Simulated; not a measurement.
Reactions of `[CH3][Al]([NH2])[AlH2]`.

Program: an electronic-structure code. Geometries: PBE0-D4/def2-TZVP. ΔE: electronic, gas phase. CCSD(T)/CBS is the MP2 limit (def2-TZVPP, def2-QZVPP) plus CCSD(T) − MP2 in def2-TZVPP, frozen cores. This one scheme is used for every species. DFT in def2-TZVPP. Triplets are unrestricted, without spin–orbit coupling. Each species was taken in one conformer, which may not be the lowest. Close contacts that the SMILES don't draw, and that count in the energies: Al···F 2.07 Å in `CC(F)[BH][AlH2]`; H···Al 2.01 Å in `B[CH](B)[AlH2]`.

| reaction | PBE0-D4 (kJ/mol) | CCSD(T)/CBS(def2) (kJ/mol) |
| --- | --- | --- |
| `[CH3][Al]([NH2])[AlH2]` + `CBC(C)F` → `CC(F)[BH][AlH2]` + `[CH3][Al]([CH3])[NH2]` | 24 | 15 |
| `[CH3][Al]([NH2])[AlH2]` + `BC(B)C` → `B[CH](B)[AlH2]` + `[CH3][Al]([CH3])[NH2]` | -129 | -130 |
| `[CH3][Al]([NH2])[AlH2]` → `C[N]([AlH2])[AlH2]` | 12 | 2 |
| `[CH3][Al]([NH2])[AlH2]` + `BC[SiH2]F` → `[BH2][Al]([CH3])[NH2]` + `F[SiH2][CH2][AlH2]` | 46 | 37 |
| `[CH3][Al]([NH2])[AlH2]` + `[SiH3][SiH3]` → `[CH3][Al]([NH2])[SiH2][SiH3]` + `[AlH3]` | -15 | -14 |
| `[CH3][Al]([NH2])[AlH2]` → `[CH2]` (triplet) + `[NH2][AlH][AlH2]` | 476 | 479 |
| `[CH3][Al]([NH2])[AlH2]` + H₂S → `[CH3][Al]([NH2])[SH]` + `[AlH3]` | -106 | -113 |
| `[CH3][Al]([NH2])[AlH2]` + `BO[SiH2]S` → `BO[SiH2]SC` + `[NH2][AlH][AlH2]` | 54 | 56 |
| `[CH3][Al]([NH2])[AlH2]` + `CCC(C)O` → `[CH3][Al]([CH3])[NH2]` + `CC[CH](O)[AlH2]` | 11 | 5 |
| `[CH3][Al]([NH2])[AlH2]` + `CS[SiH2][SiH3]` → `[CH3][Al]([NH2])[SiH2][SiH3]` + `C[S][AlH2]` | -78 | -77 |

Largest T1 diagnostic: 0.014, for `B[CH](B)[AlH2]`.

Wall-clock times of runs on species here (3 to 15 atoms): PBE0-D4/def2-TZVPP single point (23 runs), 0.25 to 6 s each on 2 to 4 threads, plus one NVIDIA H100 GPU for one of the runs; PBE0-D4/def2-TZVP vibrational analysis (18 runs), 1.9 s to 3.5 min each on 2 to 4 threads. They ran on various AMD EPYC, Arm Neoverse and Intel Xeon processors (where recorded). Some hosts and some GPUs were shared, so the times are rough. The program was a development build.
